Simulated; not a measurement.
Computed with an electronic-structure code on PBE0-D4/def2-TZVP structures; ΔE is electronic, products minus reactants. CCSD(T)/CBS adds triple-zeta CCSD(T) − MP2 to the extrapolated MP2 energy (def2 sets, frozen cores). This one scheme is used for every species. DFT in def2-TZVPP. HSE06 is defined as in plane-wave codes. For Ge outer-core shells are correlated without core-valence functions, which leaves a few kJ/mol of doubt a bond. Scalar relativity is left out up to krypton. Each species was taken in one conformer, which may not be the lowest.

`C[CH2][Ge][CH2]C` + `SS` → `CCSS` + `C[CH2][GeH]`  (substitution at a C–Ge bond)

```csv
level,ΔE (kcal/mol),difference from CCSD(T)/CBS
r2SCANh-D4,2.6,-1.3
HSE06-D4,2.4,-1.5
BHLYP-D4,2.5,-1.4
PBE,1.9,-2.0
BLYP,1.7,-2.2
r2SCAN,2.4,-1.5
PBE0,2.0,-1.9
r2SCAN0,2.4,-1.5
HSE06,2.0,-1.9
BHLYP,1.9,-2.0
HF/def2-SVP,1.0,-2.9
MP2/def2-SVP,2.2,-1.7
CCSD/def2-SVP,1.9,-2.0
CCSD(T)/def2-SVP,1.8,-2.1
HF/def2-TZVPP,0.9,-3.0
CCSD/CBS(def2),3.8,-0.1
CCSD(T)/CBS,3.9,0
```

Largest T1 diagnostic among the species: 0.011.

In def2-TZVPP, CCSD(T) changes the Hartree–Fock value by +3.2 kcal/mol (the triples alone add +0.0 kcal/mol) and MP2 changes it by +3.4 kcal/mol. Leaving LDA and LC-ωPBE aside and taking each functional with its dispersion term where it has one, the values, not all of them listed here, spread over 1.9 kcal/mol, from B97M-V to PBE-QIDH. At CCSD(T), def2-SVP lies −2.1 kcal/mol from the extrapolated value and def2-TZVPP +0.3 kcal/mol.

CCSD(T)/CBS has its own doubt, a few kJ/mol and more with outer-core shells, so smaller differences from it don't rank the levels.

Wall times of runs on species here (4 to 15 atoms): LC-wPBE/def2-TZVPP single point (4 runs), 0.75 to 20 s each on 2 to 4 threads, plus one NVIDIA H100 GPU for one of the runs; PBE0-D4/def2-TZVP vibrational analysis (4 runs), 11 s to 3.3 min each on 2 to 4 threads, plus one NVIDIA H100 GPU for one of the runs. They ran on various AMD EPYC and Arm Neoverse processors. The hosts and some GPUs were shared, and the program was a development build.
